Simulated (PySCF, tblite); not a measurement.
Isomers of C6H10FNSi, one GFN2-xTB conformer each. Single-point energies are computed at PBE0/pcSseg-1 (PySCF, gas phase, no added dispersion term), electronic only.

| SMILES | GFN2-xTB relative energy (kJ/mol) |
| --- | --- |
| C=C(F)C[SiH2]CCC#N | 97.2 |
| NCC#CC[Si@@H]1C[C@H]1F | 287.3 |
| C[C@@H](F)[C@@H]1CC[Si@H]1C#N | 99.8 |
| N#C[C@@H]1CC[SiH2][C@H]1CF | 0.0 |
| [H]/N=C\[C@@H]1[SiH2]/C(=C\C)[C@H]1F | 106.5 |

Conformers: `[CH2:1]=[C:2]([F:3])[CH2:4][SiH2:5][CH2:6][CH2:7][C:8]#[N:9]` with C1–C2–C4–Si5 -111°, C2–C4–Si5–C6 172°, C4–Si5–C6–C7 -175°, Si5–C6–C7–C8 180°; `[NH2:1][CH2:2][C:3]#[C:4][CH2:5][Si@@H:6]1[CH2:7][C@H:8]1[F:9]` with H–N1–C2–C3 60° and -59°, C4–C5–Si6–C7 26°; `[CH3:1][C@@H:2]([F:3])[C@@H:4]1[CH2:5][CH2:6][Si@H:7]1[C:8]#[N:9]` with C1–C2–C4–C5 -60°, C2–C4–C5–C6 -135°, C4–C5–C6–Si7 14°, C5–C6–Si7–C8 -121°, C2–C4–Si7–C6 131°; `[N:1]#[C:2][C@@H:3]1[CH2:4][CH2:5][SiH2:6][C@H:7]1[CH2:8][F:9]` with Si6–C7–C8–F9 51°, C2–C3–C4–C5 -173°, C3–C4–C5–Si6 38°, C4–C5–Si6–C7 -14°, C5–Si6–C7–C8 -135°; `[H]/[N:7]=[CH:6]\[C@@H:5]1[SiH2:4]/[C:3](=[CH:2]\[CH3:1])[C@H:8]1[F:9]` with Si4–C5–C6–N7 -97°, C2–C3–Si4–C5 -164°, C3–Si4–C5–C6 -129°, Si4–C5–C8–F9 131°, C2–C3–C8–C5 163°.

Question: What does PBE0/pcSseg-1 give for the same structures?

Answer: 
```json
{"SMILES": "N#C[C@@H]1CC[SiH2][C@H]1CF", "PBE0/pcSseg-1 E (Eh)": "-678.11410", "PBE0/pcSseg-1 (kJ/mol)": "0.0", "GFN2-xTB (kJ/mol)": "0.0", "point group": "C1"}
{"SMILES": "C[C@@H](F)[C@@H]1CC[Si@H]1C#N", "PBE0/pcSseg-1 E (Eh)": "-678.10891", "PBE0/pcSseg-1 (kJ/mol)": "13.6", "GFN2-xTB (kJ/mol)": "99.8", "point group": "C1"}
{"SMILES": "C=C(F)C[SiH2]CCC#N", "PBE0/pcSseg-1 E (Eh)": "-678.09218", "PBE0/pcSseg-1 (kJ/mol)": "57.5", "GFN2-xTB (kJ/mol)": "97.2", "point group": "C1"}
{"SMILES": "[H]/N=C\\[C@@H]1[SiH2]/C(=C\\C)[C@H]1F", "PBE0/pcSseg-1 E (Eh)": "-678.06179", "PBE0/pcSseg-1 (kJ/mol)": "137.3", "GFN2-xTB (kJ/mol)": "106.5", "point group": "C1"}
{"SMILES": "NCC#CC[Si@@H]1C[C@H]1F", "PBE0/pcSseg-1 E (Eh)": "-678.00921", "PBE0/pcSseg-1 (kJ/mol)": "275.4", "GFN2-xTB (kJ/mol)": "287.3", "point group": "C1"}
```

Both levels put the same isomer lowest; measured from each level's own lowest isomer, the values differ by up to 86.2 kJ/mol (C[C@@H](F)[C@@H]1CC[Si@H]1C#N: 99.8 against 13.6). As drawn, the lowest has a C≡N group, which the highest lacks; the highest has a three-membered ring, a C≡C bond and an N–H bond, which the lowest lacks.

Question: Which frontier levels, dipoles and rotational constants go with these structures?

Answer: 
```
                              SMILES  HOMO (eV, PBE0/pcSseg-1)  LUMO (eV)  dipole (D)       A, B, C (MHz)
          N#C[C@@H]1CC[SiH2][C@H]1CF                     -8.61       0.21        3.62   1644, 1261, 821.4
       C[C@@H](F)[C@@H]1CC[Si@H]1C#N                     -8.35      -0.93        3.50  2368, 809.8, 734.4
                  C=C(F)C[SiH2]CCC#N                     -7.38       0.13        2.74  5285, 416.2, 405.6
[H]/N=C\[C@@H]1[SiH2]/C(=C\C)[C@H]1F                     -7.19      -0.94        3.79  2438, 857.4, 672.5
              NCC#CC[Si@@H]1C[C@H]1F                     -6.89       0.38        2.24  1940, 720.6, 583.7
```

Question: What happens when harmonic zero-point energies from GFN2-xTB frequencies are added?

Answer: 
```
                              SMILES  ZPE (kJ/mol)  electronic (kJ/mol)  with ZPE (kJ/mol)
          N#C[C@@H]1CC[SiH2][C@H]1CF         381.7                  0.0                0.0
       C[C@@H](F)[C@@H]1CC[Si@H]1C#N         383.8                 13.6               15.7
                  C=C(F)C[SiH2]CCC#N         370.1                 57.5               46.0
[H]/N=C\[C@@H]1[SiH2]/C(=C\C)[C@H]1F         373.6                137.3              129.3
              NCC#CC[Si@@H]1C[C@H]1F         377.3                275.4              271.1
```

The zero-point energies span 13.7 kJ/mol. The order is unchanged.

Wall times with 19 atoms in the input: PBE0/pcSseg-1 NMR shielding in PySCF (5 runs), 33 to 88 s each. They ran on one thread of various Arm Neoverse processors. The times give a sense of scale. The hosts were shared with other jobs, which can slow a run.
